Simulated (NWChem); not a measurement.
System: BNH₃Cl₃; SMILES of its parts ClB(Cl)Cl.N

Excerpt of the output:

```
             Northwest Computational Chemistry Package (NWChem) 7.3.0
             --------------------------------------------------------

                             Geometry "geometry" -> ""
                             -------------------------

 Output coordinates in angstroms (scale by  1.889725989 to convert to a.u.)

  No.       Tag          Charge          X              Y              Z
 ---- ---------------- ---------- -------------- -------------- --------------
    1 B                    5.0000     0.00000000     0.00000000     0.09073200
    2 Cl                  17.0000     0.26495100    -1.76062800    -0.37043900
    3 Cl                  17.0000     1.39227300     1.10976900    -0.37043900
    4 Cl                  17.0000    -1.65722400     0.65085900    -0.37043900
    5 N                    7.0000     0.00000000     0.00000000     1.72672800
    6 H                    1.0000    -0.14424600     0.95887100     2.08094800
    7 H                    1.0000     0.90253000    -0.35451500     2.08094800
    8 H                    1.0000    -0.75828300    -0.60435600     2.08094800

 Effective nuclear repulsion energy (a.u.)     343.3878519106

                                 NWChem DFT Module
                                 -----------------

 Summary of "ao basis" -> "ao basis" (spherical)
 ------------------------------------------------------------------------------
       Tag                 Description            Shells   Functions and Types
 ---------------- ------------------------------  ------  ---------------------
 B                          def2-svp                 6       14   3s2p1d
 Cl                         def2-svp                 8       18   4s3p1d
 N                          def2-svp                 6       14   3s2p1d
 H                          def2-svp                 3        5   2s1p

            General Information
            -------------------
          SCF calculation type: DFT
          Wavefunction type:  closed shell.
          No. of atoms     :     8
          No. of electrons :    66
           Alpha electrons :    33
            Beta electrons :    33
          Charge           :     0
          Spin multiplicity:     1
          Use of symmetry is: off; symmetry adaption is: off
          Maximum number of iterations: 150
          AO basis - number of functions:    97
                     number of shells:    45
          Convergence on energy requested:  1.00D-06
          Convergence on density requested:  1.00D-05
          Convergence on gradient requested:  5.00D-04

              XC Information
              --------------
                         B3LYP Method XC Potential
                     Hartree-Fock (Exact) Exchange  0.200
                        Slater Exchange Functional  0.800 local
                    Becke 1988 Exchange Functional  0.720 non-local
              Lee-Yang-Parr Correlation Functional  0.810
                  VWN I RPA Correlation Functional  0.190 local

             Grid Information
             ----------------
          Grid used for XC integration:  medium
          Radial quadrature: Mura-Knowles
          Angular quadrature: Lebedev.
          Tag              B.-S. Rad. Rad. Pts. Rad. Cut. Ang. Pts.
          ---              ---------- --------- --------- ---------
          B                   0.85       49           8.0       434
          Cl                  1.00       88          10.0       590
          N                   0.65       49           8.0       434
          H                   0.35       45          10.0       434
          Grid pruning is: on
          Number of quadrature shells:   497
          Spatial weights used:  Erf1

      Superposition of Atomic Density Guess
      -------------------------------------

 Sum of atomic energies:       -1458.21657088

      Non-variational initial energy
      ------------------------------

 Total energy =   -1459.901675
 1-e energy   =   -2697.065059
 2-e energy   =     893.775533
 HOMO         =      -0.397563
 LUMO         =       0.095142

     ---------------------------------------------
      Total Density - Mulliken Population Analysis
     ---------------------------------------------

    Atom       Charge   Shell Charges
 -----------   ------   -------------------------------------------------------
    1 B    5     4.30   1.99  0.77  0.02  1.03  0.36  0.14
    2 Cl  17    17.41   2.00  1.99  1.23  0.71  5.94  2.19  3.34  0.01
    3 Cl  17    17.41   2.00  1.99  1.23  0.71  5.94  2.19  3.34  0.01
    4 Cl  17    17.41   2.00  1.99  1.23  0.71  5.94  2.19  3.34  0.01
    5 N    7     7.23   1.99  1.00  0.37  2.41  1.44  0.01
    6 H    1     0.75   0.58  0.13  0.04
    7 H    1     0.75   0.58  0.13  0.04
    8 H    1     0.75   0.58  0.13  0.04

   convergence    iter        energy       DeltaE   RMS-Dens  Diis-err
 ---------------- ----- ----------------- --------- --------- ---------
 d= 0,ls=0.0,diis     1  -1461.6232595687 -1.81D+03  1.43D-02  7.56D-01
 d= 0,ls=0.0,diis     2  -1461.5977392585  2.55D-02  8.93D-03  8.89D-01
 d= 0,ls=0.0,diis     3  -1461.7095068866 -1.12D-01  1.72D-03  5.29D-02
 d= 0,ls=0.0,diis     4  -1461.7163023144 -6.80D-03  2.46D-04  1.05D-03
 d= 0,ls=0.0,diis     5  -1461.7163967137 -9.44D-05  7.80D-05  1.91D-04
  Resetting Diis
 d= 0,ls=0.0,diis     6  -1461.7164164358 -1.97D-05  1.82D-05  5.15D-06
 d= 0,ls=0.0,diis     7  -1461.7164170282 -5.92D-07  7.74D-06  2.90D-07

         Total DFT energy =    -1461.716417028209
      One electron energy =    -2701.119271353932
           Coulomb energy =      992.978249503032
    Exchange-Corr. energy =      -96.963247087921
 Nuclear repulsion energy =      343.387851910613

 Numeric. integr. density =       65.999995125488

                       DFT Final Molecular Orbital Analysis
                       ------------------------------------

 Vector   31  Occ=2.000000D+00  E=-2.881411D-01
              MO Center= -3.5D-01, -2.8D-01, -3.2D-01, r^2= 4.1D+00
   Bfn.  Coefficient  Atom+Function         Bfn.  Coefficient  Atom+Function
  ----- ------------  ---------------      ----- ------------  ---------------
    27      0.338847  2 Cl pz                63     -0.336973  4 Cl pz
    24      0.249041  2 Cl pz                60     -0.247661  4 Cl pz
    26     -0.215216  2 Cl py                62     -0.199326  4 Cl py
    44     -0.190164  3 Cl py                61      0.173562  4 Cl px
    23     -0.156663  2 Cl py                25      0.153830  2 Cl px

 Vector   32  Occ=2.000000D+00  E=-2.881406D-01
              MO Center=  3.5D-01,  2.8D-01, -3.2D-01, r^2= 4.1D+00
   Bfn.  Coefficient  Atom+Function         Bfn.  Coefficient  Atom+Function
  ----- ------------  ---------------      ----- ------------  ---------------
    45      0.390184  3 Cl pz                42      0.286772  3 Cl pz
    43      0.212978  3 Cl px                61      0.203821  4 Cl px
    63     -0.196702  4 Cl pz                27     -0.193477  2 Cl pz
    25      0.187920  2 Cl px                44      0.168266  3 Cl py
    39      0.166979  3 Cl pz                26      0.164383  2 Cl py

 Vector   33  Occ=2.000000D+00  E=-2.706199D-01
              MO Center=  5.8D-05, -2.8D-05, -3.6D-01, r^2= 4.3D+00
   Bfn.  Coefficient  Atom+Function         Bfn.  Coefficient  Atom+Function
  ----- ------------  ---------------      ----- ------------  ---------------
    25      0.388229  2 Cl px                62     -0.365406  4 Cl py
    44      0.307004  3 Cl py                22      0.288119  2 Cl px
    59     -0.271182  4 Cl py                43     -0.244707  3 Cl px
    41      0.227842  3 Cl py                40     -0.181606  3 Cl px
    19      0.166505  2 Cl px                56     -0.156718  4 Cl py

 Vector   34  Occ=0.000000D+00  E=-5.793264D-03
              MO Center=  9.6D-06, -3.5D-06,  2.2D+00, r^2= 3.7D+00
   Bfn.  Coefficient  Atom+Function         Bfn.  Coefficient  Atom+Function
  ----- ------------  ---------------      ----- ------------  ---------------
    71      1.333715  5 N  s                 84     -0.781862  6 H  s
    89     -0.781873  7 H  s                 94     -0.781862  8 H  s
    77      0.331346  5 N  pz                70      0.266502  5 N  s
    74     -0.194317  5 N  pz                69      0.134088  5 N  s
     9      0.131540  1 B  pz                83     -0.107098  6 H  s

 Vector   35  Occ=0.000000D+00  E= 5.426618D-02
              MO Center=  5.2D-01, -4.2D-02,  2.1D+00, r^2= 3.4D+00
   Bfn.  Coefficient  Atom+Function         Bfn.  Coefficient  Atom+Function
  ----- ------------  ---------------      ----- ------------  ---------------
    89      1.465672  7 H  s                 84     -0.920250  6 H  s
    75     -0.638966  5 N  px                94     -0.545432  8 H  s
    76      0.366584  5 N  py                72      0.326567  5 N  px
    88      0.215303  7 H  s                  7     -0.190809  1 B  px
    73     -0.187356  5 N  py                83     -0.135183  6 H  s

 Vector   36  Occ=0.000000D+00  E= 5.426667D-02
              MO Center= -5.2D-01,  4.2D-02,  2.1D+00, r^2= 3.4D+00
   Bfn.  Coefficient  Atom+Function         Bfn.  Coefficient  Atom+Function
  ----- ------------  ---------------      ----- ------------  ---------------
    94      1.377513  8 H  s                 84     -1.161111  6 H  s
    76      0.638965  5 N  py                75      0.366585  5 N  px
    73     -0.326567  5 N  py                89     -0.216400  7 H  s
    93      0.202353  8 H  s                  8      0.190815  1 B  py
    72     -0.187356  5 N  px                83     -0.170564  6 H  s

     ---------------------------------------------
      Total Density - Mulliken Population Analysis
     ---------------------------------------------

    Atom       Charge   Shell Charges
 -----------   ------   -------------------------------------------------------
    1 B    5     4.95   1.98  0.81 -0.06  1.55  0.50  0.16
    2 Cl  17    17.18   2.00  1.98  1.27  0.67  5.93  2.17  3.14  0.02
    3 Cl  17    17.18   2.00  1.98  1.27  0.67  5.93  2.17  3.14  0.02
    4 Cl  17    17.18   2.00  1.98  1.27  0.67  5.93  2.17  3.14  0.02
    5 N    7     6.98   1.99  1.02  0.31  2.47  1.17  0.01
    6 H    1     0.84   0.69  0.10  0.04
    7 H    1     0.84   0.69  0.10  0.04
    8 H    1     0.84   0.69  0.10  0.04

     -------------------------------------------
      Total Density - Lowdin Population Analysis
     -------------------------------------------

    Atom       Charge   Shell Charges
 -----------   ------   -------------------------------------------------------
    1 B    5     5.68   1.96  0.57  0.28  1.46  1.01  0.39
    2 Cl  17    16.96   2.00  1.95  1.03  0.75  5.82  2.28  3.10  0.02
    3 Cl  17    16.96   2.00  1.95  1.03  0.75  5.82  2.28  3.10  0.02
    4 Cl  17    16.96   2.00  1.95  1.03  0.75  5.82  2.28  3.10  0.02
    5 N    7     6.80   1.97  0.70  0.38  2.20  1.52  0.04
    6 H    1     0.88   0.58  0.19  0.11
    7 H    1     0.88   0.58  0.19  0.11
    8 H    1     0.88   0.58  0.19  0.11

     Multipole analysis of the density
     ---------------------------------

     L   x y z        total         alpha         beta         nuclear
     -   - - -        -----         -----         ----         -------
     0   0 0 0     -0.000000    -33.000000    -33.000000     66.000000

     1   1 0 0      0.000000     -0.000001     -0.000001      0.000002
     1   0 1 0      0.000008      0.000004      0.000004      0.000000
     1   0 0 1      2.515036      1.360309      1.360309     -0.205581

     2   2 0 0    -39.207982   -166.456168   -166.456168    293.704353
     2   1 1 0      0.000001     -0.000062     -0.000062      0.000125
     2   1 0 1      0.000012      0.000002      0.000002      0.000007
     2   0 2 0    -39.207965   -166.456193   -166.456193    293.704421
     2   0 1 1     -0.000015     -0.000008     -0.000008     -0.000000
     2   0 0 2    -28.516681    -87.289820    -87.289820    146.062958

                     NWChem Electrostatic Potential Fit Module
                     -----------------------------------------

 Atom parameters

 Number of atoms is                                    8
 Number of basis functions is                         97

 Grid parameters

 Maximum number of grid points is                  34337
 Number of grid points is                          34336
 Grid range                                     0.300000 nm
 Grid spacing                                   0.020000 nm
 Probe radius                                   0.070000 nm
 Atom radius factor                             1.000000

 Atomic radii

    1    0.100000
    5    0.158000
    7    0.140000
   17    0.169000
 FASTESP  F
  using M.O. file = ./job.movecs

    Atom              Coordinates                           Charge

                                                  ESP

    1 B     0.000000    0.000000    0.009073    0.301496
    2 Cl    0.026495   -0.176063   -0.037044   -0.249285
    3 Cl    0.139227    0.110977   -0.037044   -0.249558
    4 Cl   -0.165722    0.065086   -0.037044   -0.248672
    5 N     0.000000    0.000000    0.172673   -0.359252
    6 H    -0.014425    0.095887    0.208095    0.268173
    7 H     0.090253   -0.035452    0.208095    0.268880
    8 H    -0.075828   -0.060436    0.208095    0.268219
                                            ------------
                                               -0.000000

 Dipole moment                                  2.569388

 Quadrupole moment Qxx                         -2.161875
                   Qyy                         -2.180378
                   Qzz                          4.342253

 RMS deviation kJ/mol                           0.070858

 RRMS %                                        13.508022
```

Level: B3LYP/def2-SVP. Structure relaxed at the PBE-D3(BJ)/def2-SVP level.

### Question
Which NWChem input produces such a log?

### Answer
This is not unique; one that fits is the input that was run:
```
start job
memory heap 200 mb stack 900 mb global 1100 mb
geometry units angstroms noautosym nocenter noautoz
  B      0.000000     0.000000     0.090732
  Cl     0.264951    -1.760628    -0.370439
  Cl     1.392273     1.109769    -0.370439
  Cl    -1.657224     0.650859    -0.370439
  N      0.000000     0.000000     1.726728
  H     -0.144246     0.958871     2.080948
  H      0.902530    -0.354515     2.080948
  H     -0.758283    -0.604356     2.080948
end
basis spherical
  * library def2-svp
end
dft
  xc b3lyp
  iterations 150
  mulliken
end
task dft energy
esp
  recalculate
  probe 0.07
  range 0.3
  factor 1.0
  spacing 0.02
end
task esp
```
